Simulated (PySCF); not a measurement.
Lowest singlet excitation (eV) of eight silicon and germanium compounds: TDA-PBE beside TDA-LC-ωPBE, computed with PySCF for isolated molecules in the bases named; differences from unrounded values. The eight are the first of their class met in an unordered collection, after screening for sound electronic states; none was chosen by its value. Each molecule has one DFT geometry for both levels.

```
molecule                                               basis  TDA-LC-ωPBE  TDA-PBE  difference
-------------------------------------------------  ---------  -----------  -------  ----------
C3H7ClOSi, SMILES C=C(Cl)[Si@@H](C)O               def2-SVPD         6.79      ___         ___
CH₁₁NOSi₃, SMILES O[Si@H](CN[SiH3])[SiH3]          def2-SVPD         6.20      ___         ___
C3H8FNSi, SMILES C=C[Si@H](F)NC                    def2-SVPD         6.90     4.24       -2.66
CH8ClFSi3, SMILES F[Si@H]([Si@@H](Cl)C)[SiH3]      def2-SVPD         5.82     4.93       -0.89
C2H10O2Si2, SMILES C(O)[SiH]([SiH3])CO             def2-SVPD         6.76     5.05       -1.71
C2H5FO2Si, SMILES O=CC[Si@H](O)F                   def2-SVPD         4.37      ___         ___
CH8FNSi2, SMILES N[C@H]([SiH3])[SiH2]F             def2-SVPD         6.78     5.36       -1.41
Ge(H)2(Et)(OH) (C₂H₈GeO), SMILES C[CH2][GeH2][OH]  def2-SVPD         7.15     5.83       -1.33
```

Q: Complete the blanks. (An estimate is asked for; the answer gives what the named calculation found.)

A: 
- C2H5FO2Si, SMILES O=CC[Si@H](O)F, TDA-PBE: 4.12
- C2H5FO2Si, SMILES O=CC[Si@H](O)F, difference: -0.25
- CH₁₁NOSi₃, SMILES O[Si@H](CN[SiH3])[SiH3], TDA-PBE: 4.14
- CH₁₁NOSi₃, SMILES O[Si@H](CN[SiH3])[SiH3], difference: -2.07
- C3H7ClOSi, SMILES C=C(Cl)[Si@@H](C)O, TDA-PBE: 5.45
- C3H7ClOSi, SMILES C=C(Cl)[Si@@H](C)O, difference: -1.34

TDA-PBE lies below TDA-LC-ωPBE in 8 and above it in 0 of the eight; the mean signed difference is -1.46 and the largest -2.66 eV.
